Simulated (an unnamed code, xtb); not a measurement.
One start relaxed at several levels (xtb for GFN2-xTB, else the unnamed code in def2-TZVP; the unnamed code runs unrestricted): C4H5Si (intended: SMILES [C]1=CC=C[SiH2]1), positions of C3 and Si5 exchanged.

```xyz
10

C      1.1619     0.1342    -0.9868
C      1.1074    -0.9569    -0.2436
C     -0.2649     1.3052    -0.6319
C     -0.8688     0.0387     0.6442
Si    -0.0386    -1.0099     0.6761
H      1.8149    -1.7719    -0.2600
H     -0.1620    -1.8711     1.3229
H     -1.7398     0.0967     1.2767
H     -1.1746     1.4688    -1.7626
H      0.1645     2.5662    -0.0350
```
Charge 0, spin multiplicity 2.

Bonds are judged by distance (1.2 times the sum of covalent radii, 1.32 for bridging hydrogen, 1.5 where pieces are held stiffly; atoms across a flat four-ring of two O, N, S or halogen bridges, and doubly bridged s-block atoms, are not joined).

The multiplicity alone is fixed; the levels may sit in different spatial states.

```
level     first stationary point  lowering from it (kcal/mol)                                                                                  final structure  point group   C–C bonds (Å)  C–Si bonds (Å)   C–H bonds (Å)  lowest mode (cm⁻¹)  rough cost (core-s, shared machine)
--------  ----------------------  ---------------------------  -----------------------------------------------------------------------------------------------  -----------  --------------  --------------  --------------  ------------------  -----------------------------------
GFN2-xTB                 minimum                          0.0  lost C–Si, C–C, C–H, Si–H …; formed C–C, C–Si, C–H, C–H … (bonds: 3 C–C, 4 C–H, 2 C–Si, 1 H–Si)           Cs  1.307 to 1.527  1.760 to 1.902  1.074 to 1.095                 191                                    -
PBE                      minimum                          0.0  lost C–Si, C–C, C–H, Si–H …; formed C–C, C–Si, C–H, C–H … (bonds: 3 C–C, 4 C–H, 2 C–Si, 1 H–Si)           Cs  1.328 to 1.522  1.729 to 1.864  1.087 to 1.107                 273                                  600
PBE0                     minimum                          0.0  lost C–Si, C–C, C–H, Si–H …; formed C–C, C–Si, C–H, C–H … (bonds: 3 C–C, 4 C–H, 2 C–Si, 1 H–Si)           Cs               …               …               …                   …                                  800
```

Task: Estimate the withheld PBE0 entries.

Result: 
- PBE0, C–C bonds (Å): 1.321 to 1.514
- PBE0, C–Si bonds (Å): 1.713 to 1.850
- PBE0, C–H bonds (Å): 1.080 to 1.099
- PBE0, lowest mode (cm⁻¹): 297

GFN2-xTB: Another start of this set ends 16.6 kcal/mol lower at this level (the intended structure, SMILES [C]1=CC=C[SiH2]1; Cs).
GFN2-xTB: This xTB method has no spin polarisation; the multiplicity only sets the occupations.
PBE: Another start of this set ends 12.6 kcal/mol lower at this level (the intended structure, SMILES [C]1=CC=C[SiH2]1; Cs).
PBE: At the end point <S²> = 0.76.
PBE0: Another start of this set ends 14.8 kcal/mol lower at this level (the intended structure, SMILES [C]1=CC=C[SiH2]1; Cs).
PBE0: At the end point <S²> = 0.77.
